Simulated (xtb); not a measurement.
C2H2F3O2 (SMILES OC(=[OH+])C(F)(F)F), charge +1, singlet, at a GFN2-xTB geometry; GFN2-xTB in xtb 6.7.1.

A correct input:

The xtb input:
```
$ xtb mol.xyz --gfn 2 --chrg 1 --uhf 0 --json

# file mol.xyz
9

O      1.60853260    -0.88459897     0.02028416
C      0.90805593     0.14957858    -0.08119017
O      1.25456321     1.33780754    -0.27055162
C     -0.66666345    -0.09815298     0.05643252
F     -1.30533713     1.03736901    -0.08535804
F     -0.89868137    -0.60744521     1.24860373
F     -1.03378219    -0.94934942    -0.87846494
H      2.59287415    -0.88028630    -0.04247575
H      2.19421086     1.62089485    -0.36986561
```

It converges to -27.10865 Eh.

Edit:
```diff
 # file mol.xyz
-9
+8
-H      2.59287415    -0.88028630    -0.04247575
```

What happens when this is run?

The line of atom 8 (H) was lost. The run ends without an error, but with the wrong result: -26.49882 Eh against -27.10865 Eh for the correct input (382.7 kcal/mol). Signs: gap 4.47 eV in place of 4.08 eV; gradient norm 0.154 Eh/bohr in place of 0.000 Eh/bohr.

Edit:
```diff
-$ xtb mol.xyz --gfn 2 --chrg 1 --uhf 0 --json
+$ xtb mol.xyz --gfn 2 --chrg 2 --uhf 0 --json
```

What happens when this is run?

The charge was typed as 2. The run ends without an error, but with the wrong result: -26.26021 Eh against -27.10865 Eh for the correct input (532.4 kcal/mol). Signs: gap 4.69 eV in place of 4.08 eV; gradient norm 0.107 Eh/bohr in place of 0.000 Eh/bohr.

Edit:
```diff
-$ xtb mol.xyz --gfn 2 --chrg 1 --uhf 0 --json
+$ xtb mol.xyz --gfn 2 --chrg 1 --uhf 1 --json
```

Predict the outcome of the edited job.

--uhf was given the multiplicity, not the number of unpaired electrons. The program accepts it and gives the same energy as the correct input, -27.10865 Eh, so here the slip does no harm.

Edit:
```diff
-O      1.60853260    -0.88459897     0.02028416
-C      0.90805593     0.14957858    -0.08119017
-O      1.25456321     1.33780754    -0.27055162
-C     -0.66666345    -0.09815298     0.05643252
-F     -1.30533713     1.03736901    -0.08535804
-F     -0.89868137    -0.60744521     1.24860373
-F     -1.03378219    -0.94934942    -0.87846494
-H      2.59287415    -0.88028630    -0.04247575
-H      2.19421086     1.62089485    -0.36986561
+O     3.03968608   -1.67164978    0.03833151
+C     1.71597701    0.28266255   -0.15342719
+O     2.37078087    2.52808986   -0.51126846
+C    -1.25981134   -0.18548225    0.10664201
+F    -2.46672968    1.96034332   -0.16130332
+F    -1.69826166   -1.14790508    2.35951909
+F    -1.95356521   -1.79401040   -1.66005815
+H     4.89982202   -1.66350002   -0.08026753
+H     4.14645759    3.06304734   -0.69894471
```

Predict the outcome of the edited job.

Coordinates in bohr were typed where the program reads ångström. The run ends without an error, but with the wrong result: -25.67200 Eh against -27.10865 Eh for the correct input (901.5 kcal/mol). Signs: gap 0.04 eV in place of 4.08 eV; gradient norm 0.160 Eh/bohr in place of 0.000 Eh/bohr.
